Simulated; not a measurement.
Consider the formal exchange of groups at a Zn–N bond: `C[SiH2][NH][ZnH]` + `NC[SiH3]` → `N[CH]([SiH3])[ZnH]` + `C[SiH2]N`.

Calculated with an electronic-structure code (gas phase, PBE0-D4/def2-TZVP geometries, no zero-point term in ΔE). CCSD(T)/CBS is the MP2 limit (def2-TZVPP, def2-QZVPP) plus CCSD(T) − MP2 in def2-TZVPP, frozen cores. Functionals use def2-TZVPP. B3LYP here is the variant with VWN-RPA as its local correlation; programs differ in this. Scalar relativity is left out up to krypton. One conformer a species, not always the lowest.

Task: Is it downhill or uphill in electronic energy at CCSD(T)/CBS, and by how much? (Estimate.)

Result: The calculation gave: Uphill: ΔE = +70.8 kJ/mol.

Task: What do these levels give: PBE-D4, PBE0-D4, B3LYP-D4, ωB97X-V, ωB97M-V, PBE, r2SCAN, PBE0, CCSD(T)/def2-TZVPP, MP2/def2-QZVPP, SCS-MP2/def2-QZVPP, CCSD/CBS(def2)? (Best estimate.)

Result: The calculation gave: PBE-D4 57.2, PBE0-D4 63.5, B3LYP-D4 66.3, ωB97X-V 71.1, ωB97M-V 67.4, PBE 56.9, r2SCAN 66.2, PBE0 63.3, CCSD(T)/def2-TZVPP 72.5, MP2/def2-QZVPP 72.6, SCS-MP2/def2-QZVPP 74.9, CCSD/CBS(def2) 72.9 kJ/mol.

Largest T1 diagnostic among the species: 0.014.

From PBE to PBE0 (25 % exact exchange), in def2-TZVPP and without D4, ΔE moves by +6.3 kJ/mol. In def2-TZVPP, CCSD(T) changes the Hartree–Fock value by −11.0 kJ/mol (the triples alone add −2.2 kJ/mol) and MP2 changes it by −10.4 kJ/mol.

Wall-clock times of runs on species here (10 to 11 atoms): PBE-D4/def2-TZVPP single point (4 runs), 2 to 3 s each; PBE0-D4/def2-TZVP vibrational analysis (3 runs), 81 s to 2.6 min each. They ran on 2 to 4 threads of various Arm Neoverse and Intel Xeon processors (where recorded). Some hosts were shared, and the program was a development build.
